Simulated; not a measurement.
All-electron atom: the chlorine ion Cl2+ in [Ne] 3s2 3p3 (the NIST ground configuration). Calculated with a radial shooting solver on a logarithmic mesh with Libxc functionals: non-relativistic Kohn-Sham, exchange-only LDA, spin-unpolarised, spherical densities, point nucleus.

Unscreened Slater integrals over Kohn-Sham orbitals (eV).

integral,value
"F0(3p,3p)",15.244
"F2(3p,3p)",7.6952
"F0(3p,3s)",15.998
"G1(3p,3s)",10.631
"F0(3p,2p)",20.766
"F2(3p,2p)",3.6935
"G0(3p,2p)",1.4934
"G2(3p,2p)",1.5011
"F0(3p,2s)",20.485
"G1(3p,2s)",1.1426
"F0(3s,3s)",16.879
"F0(3s,2p)",22.457
"G1(3s,2p)",1.7504
"F0(3s,2s)",22.221
"G0(3s,2s)",1.3998
"F0(2p,2p)",61.178
"F2(2p,2p)",28.377
"F0(2p,2s)",57.488
"G1(2p,2s)",33.877
"F0(2s,2s)",55.053

Derived for the open shells (J is the average intra-shell exchange parameter used in DFT+U). 3p: J = F2/5 = 1.539 eV.

Time and hardware: the run behind this took 0.07 s (wall time) on one thread of Arm Neoverse N1. The host was shared with other jobs.
